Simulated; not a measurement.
Values are calculated unless marked as measured or tabulated.
Species: Md+. Configuration: [Rn] 5f13 7s1. Code: a radial shooting solver on a logarithmic mesh with Libxc functionals. Model: Dirac Kohn-Sham, PBE, spin-unpolarised, spherical densities, finite nucleus; open shells fill j = l - 1/2 first; Fermi nuclear charge, rms radius 5.89 fm (estimated from 0.836 A^(1/3) + 0.57 fm).

Normalised radial functions P(r) = r R(r) (large component), r in bohr:

```
   r/bohr * 6s1/2, o 6p1/2, + 7s1/2 (the largest magnitude, 1.06, reaches the edge; | marks zero, & curves that meet)
0.0004963                             & *
0.0006835                             o+*
0.0009338                             o+*
 0.001286                             |& *
 0.001771                             |& *
 0.002439                             |&  *
 0.003332                             |&  *
 0.004588                             |+o *
 0.006319                             |+ &
 0.008701                             |+*o
  0.01189                             +*  o
  0.01637                           *+|    o
  0.02254                         *  +|    o
  0.03105                       *   + |   o
  0.04241                         *  +|o
  0.05841                         o   +*
  0.08044                      o      | +    *
   0.1108                         o   | +   *
   0.1513                          * +|   o
   0.2084                  *       +  |         o
    0.287                          * +|  o
   0.3952                  o          |   +        *
     0.54                  o          |  +        *
   0.7436                   *     +   |     o
    1.024  *                   +      |                      o
     1.41      *                     +|                       o
    1.927                  *          |        +     o
    2.653                          *  |    o         +
    3.654                             *o            +
    5.032                             &       +
    6.874                             &  +
    9.466                             &+
```

6s1/2: eigenvalue -68.208 eV, 5 radial nodes at r = 0.0129, 0.0543, 0.140, 0.306, 0.651 bohr, <r> = 1.23 bohr, 90 % of the charge inside 1.76 bohr. 6p1/2: eigenvalue -44.349 eV, 4 radial nodes at r = 0.0443, 0.132, 0.305, 0.675 bohr, <r> = 1.37 bohr, 90 % of the charge inside 1.99 bohr. 7s1/2: eigenvalue -9.669 eV, 6 radial nodes at r = 0.0129, 0.0543, 0.140, 0.304, 0.635, 1.48 bohr, <r> = 3.46 bohr, 90 % of the charge inside 5.05 bohr.

The calculation behind this needed 0.21 s (wall time) on one thread (processor not recorded).
